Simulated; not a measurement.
The numbers below are computed, except where a source is named.
These are the eigenvalues of the occupied orbitals of an atom or ion with whole-number occupations (eV). Code: a radial shooting solver on a logarithmic mesh with Libxc functionals. Model: scalar-relativistic Kohn-Sham, PBE, spin-unpolarised, spherical densities, point nucleus.

orbital  eigenvalue
1s        -116257.6
2s        -21856.28
2p        -18169.26
3s        -5628.330
3p        -4605.386
3d        -3721.363
4s        -1542.760
4p        -1208.634
4d        -873.5013
4f        -518.4887
5s        -453.3422
5p        -349.1449
5d        -238.6988
6s        -174.1906
6p        -142.0888

Which element is it, and in what charge state? The configuration may be excited.

Answer. Z = 92, uranium, charge +10: U10+ in [Hg] 6p2. The list shows which subshells hold electrons but not how many an open one holds; the 1s level, -4272.4 hartree, gives Z - s = 92.4 by -(Z - s)^2/2, which with screening and relativity narrows Z to a few neighbours, and the depths of the outer levels then fix element, charge and occupations together.

Timing: the run behind this took 0.18 s (wall time) on one thread (processor not recorded).
